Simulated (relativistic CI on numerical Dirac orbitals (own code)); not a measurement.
## Energy levels of Lv⁸¹⁺

Computed by Dirac-Coulomb-Breit CI, separate exchange-only KLI orbitals for each configuration, model QED (radiative potential, 1s self-energy scaled to tabulated hydrogen-like ionisation energies up to Z = 110 and extrapolated), unscaled Slater integrals (own radial code, finite nucleus).

Configurations in the expansion (outside the closed core [Ar] 3d10): 4s²4p⁵, 4s²4p⁴4d, 4s4p⁶, 4s²4p⁴4f, 4s4p⁵4d, 4s4p⁵4f, 4s²4p³4d4f, 4s4p⁴4d², 4p⁶4d, 4s²4p⁴5s, 4p⁶4f, 4p⁵4d², 4p⁴4d³, 4p⁴4d²4f, 4p⁴4d²5s. Double excitations out of closed p, d and f shells are left out; levels of such configurations are missing from the list, as are those of other unlisted configurations, and high levels can miss mixing partners.

The lowest level is 4s²4p⁵ ²P°3/2, with 100 % of that term; Hund's rules for 4s²4p⁵ give ²P° with J = 3/2, in agreement.

```
No.      Configuration  Term     J   E (Ry)    %  Next component (%)  Landé g
  1             4s²4p⁵   ²P°   3/2   0.0000  100                        1.317
  2          4p⁴(1D)4d    ²D   3/2  22.5934   33               33 ⁴D    1.178
  3          4p⁴(3P)4d    ⁴D   5/2  23.1190   32               28 ²F    1.140
  4          4p⁴(3P)4d    ⁴P   1/2  23.1499   53               24 ²P    1.791
  5          4p⁴(3P)4d    ²F   7/2  23.2382   38               30 ²G    1.092
  6          4p⁴(1S)4d    ²D   3/2  24.5571   67               18 ⁴F    0.814
  7          4p⁴(1D)4d    ²F   7/2  37.2377   50               40 ⁴D    1.240
  8          4p⁴(3P)4d    ⁴F   9/2  37.3710   67               33 ²G    1.245
  9          4p⁴(3P)4d    ²P   1/2  38.0722   63               21 ²S    1.079
 10          4p⁴(1S)4d    ²D   5/2  39.2230   56               21 ⁴P    1.200
 11          4p⁴(3P)4d    ²P   3/2  40.0726   45               33 ²D    1.204
 12          4p⁴(3P)4d    ²D   5/2  40.5799   64               18 ⁴D    1.198
 13          4p⁴(1D)4f   ²F°   5/2  64.0588   44              39 ⁴F°    0.984
 14          4p⁴(3P)4f   ⁴D°   3/2  64.3421   41              35 ²D°    0.887
 15          4p⁴(1D)4f   ²G°   7/2  64.5615   32              31 ⁴F°    1.059
 16          4p⁴(3P)4f   ⁴D°   1/2  64.5663   67              33 ²P°    0.210
 17          4p⁴(3P)4f   ²G°   9/2  64.6203   39              31 ²H°    1.056
 18          4p⁴(1S)4f   ²F°   5/2  66.0336   62              18 ⁴G°    0.877
 19          4p⁴(1D)4f   ²G°   9/2  68.9901   49              40 ⁴F°    1.186
 20          4p⁴(3P)4f   ⁴G°  11/2  69.0851   67              33 ²H°    1.198
 21          4p⁴(3P)4f   ²D°   3/2  69.5861   52              30 ²P°    0.998
 22          4p⁴(3P)4f   ²F°   7/2  69.8372   62              19 ⁴F°    1.141
 23          4p⁴(1D)4f   ²D°   5/2  70.1854   48              29 ²F°    1.104
 24          4p⁴(1S)4f   ²F°   7/2  70.8693   61              17 ⁴D°    1.136
 25             4s²4p⁵   ²P°   1/2  85.4131  100                        0.640
 26         4s²4p³4d4f    ²H   9/2  86.4326   28               28 ⁴I    0.899
 27  4p³(2P°)4d<3D°>4f    ⁴H   7/2  86.6840   35               24 ²G    0.851
 28  4p³(2P°)4d<3P°>4f    ⁴G   5/2  87.3552   51               21 ²F    0.607
 29  4p³(2P°)4d<3D°>4f    ⁴D   1/2  87.4073   43               33 ²P    0.380
 30         4s²4p³4d4f    ²D   3/2  87.4670   25               23 ⁴F    0.939
```

Energies count from the lowest computed level; ° marks odd parity. Percentages are summed over parent terms; the parents shown are those of the largest component, closed shells are left out there, and <> holds an intermediate term.

The mean weight of the leading LS term, summed over parents, in these 30 levels is 52 %, and that of the leading jj configuration (from the same eigenvectors) 100 %, so jj coupling describes them better and the LS labels are nominal.

At this charge energies of transitions that change n are usually good to better than 1 %, and those within a shell (Δn = 0) to a few per cent.

LS names give the leading component of a level, which can be under half, so a name can repeat, a term be missing and a line seem to break the LS rules.

Cost: the run behind this took 2.7 s (wall time) on one thread of Arm Neoverse N1. The host was shared with other jobs.
